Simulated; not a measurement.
Dy4+, 62 electrons, occupied as [Xe] 4f8. All-electron calculation, scalar-relativistic Kohn-Sham, PBE, spin-polarised, spherical densities, point nucleus; open shells are filled with parallel spins first (spin-orbit coupling, left out, can overturn this in heavy ions). Program: a radial shooting solver on a logarithmic mesh with Libxc functionals.

Unscreened Slater integrals over Kohn-Sham orbitals (cm^-1). They are taken over the spin-up orbitals.

integral    value
F0(4f,4f)  268640
F2(4f,4f)  128630
F4(4f,4f)   80881
F6(4f,4f)   58237
F0(4f,5p)  167830
F2(4f,5p)   57470
G2(4f,5p)   27894
G4(4f,5p)   22091
F0(4f,5s)  186300
G3(4f,5s)   33018
F0(5p,5p)  139450
F2(5p,5p)   75625
F0(5p,5s)  148080
G1(5p,5s)   99714
F0(5s,5s)  159120

Derived for the open shells (J is the average intra-shell exchange parameter used in DFT+U). 4f: F4/F2 = 0.629, F6/F2 = 0.453, J = (286 F2 + 195 F4 + 250 F6)/6435 = 10430 cm^-1.

The calculation behind this took 0.36 s on one thread (processor not recorded).
